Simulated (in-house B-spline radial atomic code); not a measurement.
Orbital energies and mean radii along the 47-electron series, configuration 1s2 2s2 2p6 3s2 3p6 3d10 4s2 4p6 4d10 4f5/2(1). The effective charge is n√(-2ε), a non-relativistic measure. Computed with a B-spline radial code for spherical atoms: Dirac-Hartree-Fock, jj configuration that fills j = l - 1/2 first, finite nuclei.

For ions that NIST doesn't list, the configuration is carried over from the isoelectronic series.

| ion | Z | energy of 4d3/2 (Eh) | mean radius of 4d3/2 (bohr) | energy of 3d3/2 (Eh) | mean radius of 3d3/2 (bohr) | energy of 4f5/2 (Eh) | mean radius of 4f5/2 (bohr) | energy of 4d5/2 (Eh) | mean radius of 4d5/2 (bohr) | effective charge of 4d3/2 |
| --- | --- | --- | --- | --- | --- | --- | --- | --- | --- | --- |
| Th43+ | 90 | -87.242 | 0.32709 | -198.35 | 0.13766 | -75.001 | 0.30646 | -85.326 | 0.33511 | 52.837 |
| Pa44+ | 91 | ? | ? | ? | ? | ? | ? | ? | ? | ? |
| U45+ | 92 | -94.319 | 0.31622 | -212.31 | 0.13371 | -81.478 | 0.29563 | -92.177 | 0.32431 | 54.938 |
| Np46+ | 93 | -97.96 | 0.31104 | -219.48 | 0.13182 | -84.812 | 0.2905 | -95.699 | 0.31916 | 55.989 |
| Pu47+ | 94 | -101.67 | 0.30602 | -226.78 | 0.12997 | -88.21 | 0.28556 | -99.284 | 0.31418 | 57.039 |
| Am48+ | 95 | -105.45 | 0.30115 | -234.19 | 0.12816 | -91.671 | 0.28078 | -102.93 | 0.30935 | 58.09 |
| Cm49+ | 96 | -109.3 | 0.29642 | -241.74 | 0.1264 | -95.197 | 0.27616 | -106.65 | 0.30466 | 59.141 |
| Bk50+ | 97 | ? | ? | ? | ? | ? | ? | ? | ? | ? |
| Cf51+ | 98 | -117.21 | 0.28737 | -257.2 | 0.123 | -102.44 | 0.26737 | -114.26 | 0.29569 | 61.243 |
| Es52+ | 99 | -121.27 | 0.28304 | -265.12 | 0.12136 | -106.16 | 0.26318 | -118.17 | 0.2914 | 62.294 |
| Fm53+ | 100 | -125.4 | 0.27883 | -273.16 | 0.11976 | -109.94 | 0.25913 | -122.14 | 0.28724 | 63.346 |
| Md54+ | 101 | -129.6 | 0.27473 | -281.33 | 0.1182 | -113.78 | 0.2552 | -126.17 | 0.28318 | 64.398 |
| No55+ | 102 | -133.87 | 0.27074 | -289.63 | 0.11666 | -117.69 | 0.25138 | -130.27 | 0.27924 | 65.45 |
| Lr56+ | 103 | -138.21 | 0.26686 | -298.06 | 0.11517 | -121.67 | 0.24768 | -134.43 | 0.27541 | 66.503 |
| Rf57+ | 104 | -142.62 | 0.26308 | -306.61 | 0.1137 | -125.7 | 0.24409 | -138.65 | 0.27168 | 67.556 |
| Db58+ | 105 | -147.1 | 0.2594 | -315.29 | 0.11227 | -129.8 | 0.2406 | -142.94 | 0.26804 | 68.61 |
| Sg59+ | 106 | -151.66 | 0.25581 | -324.1 | 0.11087 | -133.97 | 0.2372 | -147.3 | 0.2645 | 69.664 |
| Bh60+ | 107 | -156.29 | 0.25231 | -333.04 | 0.1095 | -138.2 | 0.23391 | -151.72 | 0.26105 | 70.719 |
| Hs61+ | 108 | ? | ? | ? | ? | ? | ? | ? | ? | ? |
| Mt62+ | 109 | -165.76 | 0.24557 | -351.3 | 0.10684 | -146.85 | 0.22757 | -160.75 | 0.25441 | 72.83 |
| Ds63+ | 110 | -170.6 | 0.24232 | -360.63 | 0.10555 | -151.27 | 0.22453 | -165.36 | 0.25121 | 73.886 |

Problem. Fill in the row of Pa44+.

Solution. energy of 4d3/2 (Eh): -90.746; mean radius of 4d3/2 (bohr): 0.32157; energy of 3d3/2 (Eh): -205.27; mean radius of 3d3/2 (bohr): 0.13566; energy of 4f5/2 (Eh): -78.207; mean radius of 4f5/2 (bohr): 0.30095; energy of 4d5/2 (Eh): -88.72; mean radius of 4d5/2 (bohr): 0.32962; effective charge of 4d3/2: 53.887.

Problem. Fill in the row of Bk50+.

Solution. energy of 4d3/2 (Eh): -113.22; mean radius of 4d3/2 (bohr): 0.29183; energy of 3d3/2 (Eh): -249.4; mean radius of 3d3/2 (bohr): 0.12468; energy of 4f5/2 (Eh): -98.786; mean radius of 4f5/2 (bohr): 0.27169; energy of 4d5/2 (Eh): -110.42; mean radius of 4d5/2 (bohr): 0.30011; effective charge of 4d3/2: 60.192.

Problem. Fill in the row of Hs61+.

Solution. energy of 4d3/2 (Eh): -160.99; mean radius of 4d3/2 (bohr): 0.2489; energy of 3d3/2 (Eh): -342.11; mean radius of 3d3/2 (bohr): 0.10815; energy of 4f5/2 (Eh): -142.49; mean radius of 4f5/2 (bohr): 0.2307; energy of 4d5/2 (Eh): -156.2; mean radius of 4d5/2 (bohr): 0.25769; effective charge of 4d3/2: 71.774.

Problem. How does the screening of 4d3/2 change?

Solution. Z less the effective charge goes from 37.16 at Z = 90 to 36.11 at Z = 110; as the effective charge is taken from the energy by the non-relativistic formula, relativistic binding enters this too.

Run times: 21 timed runs behind this took 0.48 to 0.79 s of wall time each (median 0.67 s), on one thread (processor not recorded).
